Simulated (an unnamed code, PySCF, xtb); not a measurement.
Energy difference R1 → P1, each structure at its B3LYP-D3(BJ)/def2-TZVP stationary point, reached from a drawn start; harmonic modes at that level show minima.
R1, BFGeH6O (SMILES BO.[F][GeH3]) (charge 0, multiplicity 1):
```xyz
10

Ge    -1.0424    -0.9522    -1.0880
H     -1.2401    -2.0289    -2.1647
H     -1.1060     0.4700    -1.6480
H     -1.9483    -1.1722     0.1283
F      0.6097    -1.1946    -0.5195
B      1.2491     1.0350     0.7646
H      1.3991     1.5648    -0.2916
H      2.1507     0.5406     1.3722
O     -0.0013     1.0844     1.2944
H     -0.0704     0.6532     2.1526
```
P1, BFGeH6O (SMILES BF.[OH][GeH3]) (charge 0, multiplicity 1, Z-matrix in Å and degrees):
```
Ge
O 1 1.7872
H 2 0.9636 1 112.14
H 1 1.5311 2 104.99 3 171.11
H 1 1.5402 4 112.36 2 -120.60
H 1 1.5521 4 110.59 5 -121.75
F 3 2.2940 2 135.73 1 -32.12
B 7 1.3327 3 115.65 2 -21.62
H 8 1.1902 7 117.62 3 -59.00
H 8 1.1908 9 124.90 7 176.90
```

```json
[
 {"level": "GFN2-xTB", "reaction energy (meV)": "464.1", "minus MP2/CBS(aug-cc-pVTZ, aug-cc-pVQZ) + ΔCCSD(T)/aug-cc-pVTZ": "40.2"},
 {"level": "BLYP-D3(BJ)/def2-TZVPPD", "reaction energy (meV)": "398.8", "minus MP2/CBS(aug-cc-pVTZ, aug-cc-pVQZ) + ΔCCSD(T)/aug-cc-pVTZ": "-25.1"},
 {"level": "revPBE-D3(BJ)/def2-TZVPPD", "reaction energy (meV)": "383.5", "minus MP2/CBS(aug-cc-pVTZ, aug-cc-pVQZ) + ΔCCSD(T)/aug-cc-pVTZ": "-40.5"},
 {"level": "r2SCAN/def2-TZVPPD", "reaction energy (meV)": "401.9", "minus MP2/CBS(aug-cc-pVTZ, aug-cc-pVQZ) + ΔCCSD(T)/aug-cc-pVTZ": "-22.0"},
 {"level": "r2SCAN-D4/def2-TZVPPD", "reaction energy (meV)": "401.9", "minus MP2/CBS(aug-cc-pVTZ, aug-cc-pVQZ) + ΔCCSD(T)/aug-cc-pVTZ": "-22.0"},
 {"level": "B3LYP-D3(BJ)/def2-TZVPPD", "reaction energy (meV)": "398.6", "minus MP2/CBS(aug-cc-pVTZ, aug-cc-pVQZ) + ΔCCSD(T)/aug-cc-pVTZ": "-25.4"},
 {"level": "PBE0/def2-TZVPPD", "reaction energy (meV)": "388.2", "minus MP2/CBS(aug-cc-pVTZ, aug-cc-pVQZ) + ΔCCSD(T)/aug-cc-pVTZ": "-35.7"},
 {"level": "PBE0-D4/def2-TZVPPD", "reaction energy (meV)": "389.0", "minus MP2/CBS(aug-cc-pVTZ, aug-cc-pVQZ) + ΔCCSD(T)/aug-cc-pVTZ": "-34.9"},
 {"level": "BHLYP-D3(BJ)/def2-TZVPPD", "reaction energy (meV)": "399.5", "minus MP2/CBS(aug-cc-pVTZ, aug-cc-pVQZ) + ΔCCSD(T)/aug-cc-pVTZ": "-24.4"},
 {"level": "CAM-B3LYP/def2-TZVPPD", "reaction energy (meV)": "418.4", "minus MP2/CBS(aug-cc-pVTZ, aug-cc-pVQZ) + ΔCCSD(T)/aug-cc-pVTZ": "-5.5"},
 {"level": "wB97M-V/def2-TZVPPD", "reaction energy (meV)": "416.8", "minus MP2/CBS(aug-cc-pVTZ, aug-cc-pVQZ) + ΔCCSD(T)/aug-cc-pVTZ": "-7.1"},
 {"level": "B2PLYP/def2-TZVPPD", "reaction energy (meV)": "407.7", "minus MP2/CBS(aug-cc-pVTZ, aug-cc-pVQZ) + ΔCCSD(T)/aug-cc-pVTZ": "-16.2"},
 {"level": "B2PLYP-D4/def2-TZVPPD", "reaction energy (meV)": "408.6", "minus MP2/CBS(aug-cc-pVTZ, aug-cc-pVQZ) + ΔCCSD(T)/aug-cc-pVTZ": "-15.4"},
 {"level": "MP2/aug-cc-pVDZ", "reaction energy (meV)": "547.8", "minus MP2/CBS(aug-cc-pVTZ, aug-cc-pVQZ) + ΔCCSD(T)/aug-cc-pVTZ": "123.9"},
 {"level": "MP2/CBS(aug-cc-pVTZ, aug-cc-pVQZ)", "reaction energy (meV)": "424.1", "minus MP2/CBS(aug-cc-pVTZ, aug-cc-pVQZ) + ΔCCSD(T)/aug-cc-pVTZ": "0.2"},
 {"level": "SCS-MP2/aug-cc-pVDZ", "reaction energy (meV)": "549.0", "minus MP2/CBS(aug-cc-pVTZ, aug-cc-pVQZ) + ΔCCSD(T)/aug-cc-pVTZ": "125.1"},
 {"level": "SCS-MP2/aug-cc-pVQZ", "reaction energy (meV)": "421.1", "minus MP2/CBS(aug-cc-pVTZ, aug-cc-pVQZ) + ΔCCSD(T)/aug-cc-pVTZ": "-2.8"},
 {"level": "CCSD/aug-cc-pVTZ", "reaction energy (meV)": "400.2", "minus MP2/CBS(aug-cc-pVTZ, aug-cc-pVQZ) + ΔCCSD(T)/aug-cc-pVTZ": "-23.7"},
 {"level": "CCSD(T)/aug-cc-pVDZ", "reaction energy (meV)": "547.0", "minus MP2/CBS(aug-cc-pVTZ, aug-cc-pVQZ) + ΔCCSD(T)/aug-cc-pVTZ": "123.1"},
 {"level": "MP2/CBS(aug-cc-pVTZ, aug-cc-pVQZ) + ΔCCSD(T)/aug-cc-pVTZ", "reaction energy (meV)": "423.9", "minus MP2/CBS(aug-cc-pVTZ, aug-cc-pVQZ) + ΔCCSD(T)/aug-cc-pVTZ": "0.0"}
]
```

 The comparison column counts from a level with limits of its own.

P less R. No zero-point or thermal terms; no spin–orbit coupling. One arrangement of each flexible species, with no search for the lowest. No counterpoise correction.

Frozen-core correlation throughout. In cc and def2 sets filled d and f shells under p-block atoms count as core. CBS(a, b) extrapolates the correlation energy as X⁻³ and adds the Hartree–Fock energy of set b.

Programs: unnamed code (Gaussian basis) for Hartree–Fock, density functionals and correlated methods; PySCF for the D3/D4 terms; xtb for the GFN methods. Each number belongs to the level named beside it.

The unnamed code is a quantum-chemistry and plane-wave program.
